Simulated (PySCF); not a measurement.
CH6SSi, singlet, at a GFN2-xTB geometry; DF-MP2/def2-SVP run with PySCF.

This input is right and runs as meant.

The PySCF input:
```python
from pyscf import gto, scf, mp

mol = gto.Mole()
mol.atom = '''
    Si    1.25763200   -0.04044095    0.56717073
    S    -0.36213454   -0.17289533   -0.82606669
    C    -1.74429769    0.34256861    0.24219707
    H     2.41274942   -0.43964260   -0.21216776
    H     1.32608695    1.33679131    1.04630265
    H     0.96707036   -0.93934134    1.68008322
    H    -1.84003876   -0.34714727    1.07506374
    H    -2.64078843    0.31416161   -0.36765619
    H    -1.57198880    1.35226519    0.60186874
'''
mol.basis = 'def2-svp'
mol.verbose = 4
mol.build()

mf = scf.RHF(mol)
mf = mf.density_fit(auxbasis='def2-universal-jkfit')
mf.kernel()

pt = mp.MP2(mf, frozen=11)
pt.kernel()
print('E(MP2) = %.10f' % pt.e_tot)
```

It converges to -727.97053 Eh.

Edit:
```diff
 pt.kernel()
-print('E(MP2) = %.10f' % pt.e_tot)
+print('E(MP2) = %.10f' % pt.e_corr)
```

Predict the outcome of the edited job.

pt.e_corr was printed as the total energy. The run ends without an error and prints the correlation energy, -0.38019 Eh, under the name of the total, which is -727.97053 Eh.

Edit:
```diff
-pt = mp.MP2(mf, frozen=11)
+pt = mp.MP2(mf, frozen=[1, 2, 3, 4, 5, 6, 7, 8, 9, 10, 11])
 pt.kernel()
```

What does the program do after this edit?

The frozen orbitals were listed from 1, but PySCF counts from 0. The run ends without an error, but with the wrong result: -727.92331 Eh against -727.97053 Eh for the correct input (29.63 kcal/mol). Signs: MP2 correlation energy -0.3330 Eh in place of -0.3802 Eh.

Edit:
```diff
-pt = mp.MP2(mf, frozen=11)
+pt = mp.MP2(mf)
 pt.kernel()
+pt.frozen = 11
 print('E(MP2) = %.10f' % pt.e_tot)
```

Predict the outcome of the edited job.

frozen was set behind kernel(). The run ends without an error, but with the wrong result: -727.99250 Eh against -727.97053 Eh for the correct input (-13.79 kcal/mol). Signs: MP2 correlation energy -0.4022 Eh in place of -0.3802 Eh.

Edit:
```diff
-pt = mp.MP2(mf, frozen=11)
+pt = mp.MP2(mf)
 pt.kernel()
```

What does the program do after this edit?

frozen was left out, so core electrons are correlated in a valence basis. The run ends without an error, but with the wrong result: -727.99250 Eh against -727.97053 Eh for the correct input (-13.79 kcal/mol). Signs: MP2 correlation energy -0.4022 Eh in place of -0.3802 Eh.
